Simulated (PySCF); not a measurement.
These compounds are isomers of formula C$_{6}$H$_{10}$NP.

A. SMILES N(P1C(C=C)=C1C)C
B. `InChI=1S/C6H10NP/c1-3-7-4-6(2)8-5-7/h4-5H,3H2,1-2H3`
C. `CC(C)n1ccpc1`

Spectrum 1. ¹³C{¹H} NMR (computed): δ 152.2 (CH), 134.6 (CH), 133.0 (CH), 55.5 (CH), 26.7 (CH3).

Spectrum 2. ¹³C{¹H} NMR (computed): δ 159.1 (CH), 152.9 (C), 131.1 (CH), 50.3 (CH2), 21.5 (CH3), 18.1 (CH3).

Spectrum 3. ¹³C{¹H} NMR (computed): δ 158.5 (C), 130.9 (C), 130.3 (CH), 130.1 (CH2), 33.8 (CH3), 15.0 (CH3).

In vacuum, one conformer, rapidly exchanging positions averaged, non-relativistic. GFN2-xTB geometry; NMR shieldings at PBE0/pcSseg-1/GIAO; PySCF.

Referencing at the same level of theory: ¹³C (186.93 ppm) vs TMS. Splittings of carbon signals by F and P are missing where no couplings were computed. Shifts are as computed. Against solution values, carbons near 30 ppm lie about +3 ppm off and those near 130 ppm about +5 ppm. Of 1211 compounds with measured shifts, 218 miss one by over three times the rms of a fit or turn the order of signals round; such compounds aren't used in these exercises.

Task: Which spectrum belongs to which compound?

Result: 1–C, 2–B, 3–A.

- Spectrum 1 (C): 5 ¹³C signals; δC 152.2 is an aromatic CH next to a ring nitrogen; δC 134.6 is an aromatic CH.
- Spectrum 2 (B): 6 ¹³C signals; δC 159.1 is an aromatic CH next to a ring nitrogen; δC 50.3 is an sp3 CH2 bonded to N.
- Spectrum 3 (A): 6 ¹³C signals; δC 158.5 is a fully substituted alkene carbon; δC 130.9 is a fully substituted alkene carbon.

Cost: 3 timed runs behind this (PBE0/pcSseg-1 NMR shielding; inputs of 18 atoms) needed 33 to 99 s of wall time each, on one thread of Arm Neoverse V2 (where recorded). Some hosts were shared with other jobs.
